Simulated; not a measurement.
Values are calculated unless marked as measured or tabulated.
Initial-state core-level shifts of the rutherfordium ion Rf+ when its valence configuration changes from [Rn] 5f14 6d1 7s2. Level of theory: scalar-relativistic Kohn-Sham, PBEsol, spin-polarised, spherical densities, finite nucleus; open shells are filled with parallel spins first (spin-orbit coupling, left out, can overturn this in heavy ions); Fermi nuclear charge, rms radius 5.95 fm (estimated from 0.836 A^(1/3) + 0.57 fm) (a radial shooting solver on a logarithmic mesh with Libxc functionals). Shifts are changes of the shell-averaged eigenvalues in eV (positive: less bound); the change of the density at the nucleus, which sets a Mossbauer isomer shift, is in e/bohr^3, on a base of 1.948e+07.

[
 {"valence": "5f13 6d1 7s2 7p1", "1s": "-10.096", "3s": "-10.884", "5p": "-10.385", "5d": "-10.067", "density at nucleus": "+531"},
 {"valence": "5f14 6d1 7s1 7p1", "1s": "-1.766", "3s": "-1.749", "5p": "-1.755", "5d": "-1.756", "density at nucleus": "-567"},
 {"valence": "5f13.5 6d1 7s2 7p0.5", "1s": "-4.999", "3s": "-5.380", "5p": "-5.152", "5d": "-5.001", "density at nucleus": "+259"},
 {"valence": "5f14 6d1 7p2", "1s": "-3.601", "3s": "-3.560", "5p": "-3.570", "5d": "-3.570", "density at nucleus": "-1193"},
 {"valence": "5f14 7s2 7p1", "1s": "-3.429", "3s": "-3.458", "5p": "-3.466", "5d": "-3.483", "density at nucleus": "+131"},
 {"valence": "5f14 6d1.5 7s0.5 7p1", "1s": "-1.080", "3s": "-1.037", "5p": "-1.040", "5d": "-1.032", "density at nucleus": "-891"},
 {"valence": "5f14 6d2 7s1", "1s": "+1.456", "3s": "+1.503", "5p": "+1.509", "5d": "+1.524", "density at nucleus": "-613"},
 {"valence": "5f14 6d3", "1s": "+2.635", "3s": "+2.731", "5p": "+2.749", "5d": "+2.781", "density at nucleus": "-1206"},
 {"valence": "5f14 6d1 7s1.5 7p0.5", "1s": "-0.927", "3s": "-0.918", "5p": "-0.920", "5d": "-0.921", "density at nucleus": "-273"}
]

Run times: 10 timed runs behind this needed 0.35 to 0.38 s of wall time each (median 0.36 s), on one thread (processor not recorded).
